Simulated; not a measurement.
A set of 12 reactions (ligand exchange), with CCSD(T)/CBS values in kJ/mol:

```csv
reaction,ΔE
`B/C=C/B` + `CNC` → `BN(C)C` + `BC=C`,-152.3
`N[SiH]([SiH3])[SnH3]` + `[OH][In]([SH])[Cl]` → `[SiH3][O][In]([SH])[Cl]` + `N[SiH2][SnH3]`,-98.0
`[CH3][Al]([Cl])[GaH2]` + CH₃NH₂ → `C[NH][Al]([CH3])[Cl]` + `[GaH3]`,-68.0
`[NH2][Al]([SiH3])[SiH2]O` + `N[Si](O)(F)F` → `O[SiH2]N[Si](O)(F)F` + `[NH2][AlH][SiH3]`,-84.2
`[CH3][In]([F])[C]#N` + H₂Te → `[CH3][In]([F])[TeH]` + `C#N`,-96.0
`OB(S)[SiH2][SiH3]` + `OCF` → `FCO[SiH2][SiH3]` + `OBS`,-85.2
`C=[CH][GaH][F]` + H–F → `[F][GaH][F]` + `C=C`,-79.8
`C=C(Cl)O[SiH3]` + `[AsH3]` → `[SiH3][AsH2]` + `C=C(O)Cl`,57.4
`C=NCO[SiH3]` + `CNCS` → `CNCS[SiH3]` + `C=NCO`,22.6
`S=C[SiH2]Br` + H₂Se → `[SeH][SiH2]Br` + `C=S`,-61.8
`BB(Cl)OC` + `CC(N)O` → `BNC(C)O` + `COBCl`,-175.7
`CB/C(F)=C\O` + NH₃ → `CBN` + `O/C=C\F`,-112.9
```

Isolated molecules relaxed with PBE0-D4/def2-TZVP; ΔE leaves out vibrations. CBS: MP2 limit from def2 TZ/QZ plus the TZ coupled-cluster correction, frozen cores. This one scheme is used for every species. Double bonds are as drawn, so ΔE can hold a change between cis and trans. Functionals use def2-TZVPP. B3LYP here is the variant with VWN-RPA as its local correlation; programs differ in this. Elements past krypton have def2 core potentials. For As, Br, Ga, In, Se, Sn, Te outer-core shells are correlated without core-valence functions, which leaves a few kJ/mol of doubt a bond. Scalar relativity is left out up to krypton. Each species was taken in one conformer, which may not be the lowest.

(1) Give the mean, mean absolute and largest difference (level minus CCSD(T)/CBS, kJ/mol) for: r2SCAN-D4, B3LYP-D4, ωB97X-V, ωB97M-V, r2SCAN, PBE0, B3LYP, HF/def2-TZVPP, MP2/def2-TZVPP, SCS-MP2/def2-TZVPP, CCSD(T)/def2-TZVPP, MP2/def2-QZVPP, SCS-MP2/def2-QZVPP, HF/CBS(def2). (Best estimate.)

The largest T1 diagnostic in the set is 0.016, for `C=S` (customary mark 0.02).

CCSD(T)/CBS is a level of theory with its own doubt, and the functionals carry their triple-zeta basis error, so these figures describe this set and don't rank the functionals.

Results:

(1) The calculation gave: 
```tsv
level	mean	mean absolute	largest
r2SCAN-D4	0.0	4.6	-13.3
B3LYP-D4	0.2	2.7	-10.1
ωB97X-V	0.4	3.6	-13.3
ωB97M-V	-1.4	4.0	10.4
r2SCAN	-0.1	4.5	-14.4
PBE0	3.0	8.3	18.5
B3LYP	-0.1	3.8	-17.1
HF/def2-TZVPP	-4.3	14.7	-33.3
MP2/def2-TZVPP	-3.3	4.4	-11.3
SCS-MP2/def2-TZVPP	-2.8	7.1	-13.0
CCSD(T)/def2-TZVPP	0.4	3.1	13.2
MP2/def2-QZVPP	-3.7	4.1	-9.8
SCS-MP2/def2-QZVPP	-3.2	6.1	-13.0
HF/CBS(def2)	-4.8	16.0	-36.1
```

Wall-clock times of runs on species here (2 to 14 atoms): PBE0-D4/def2-TZVPP single point (48 runs), 0.15 to 7 s each on 2 to 4 threads, plus one NVIDIA H100 GPU for one of the runs; B97M-V/def2-TZVPP single point (37 runs), 0.45 to 20 s each on 2 to 4 threads; MP2/def2-QZVPP single point (35 runs), 4.2 to 55 s each on 2 to 4 threads, plus one NVIDIA H100 GPU for 2 of the runs; PBE0-D4/def2-TZVP vibrational analysis (37 runs), 1.2 s to 5 min each on 2 to 4 threads, plus one NVIDIA H100 GPU for one of the runs. They ran on various AMD EPYC, Arm Neoverse and Intel Xeon processors (where recorded). Some hosts and some GPUs were shared, so the times are rough. The program was a development build.
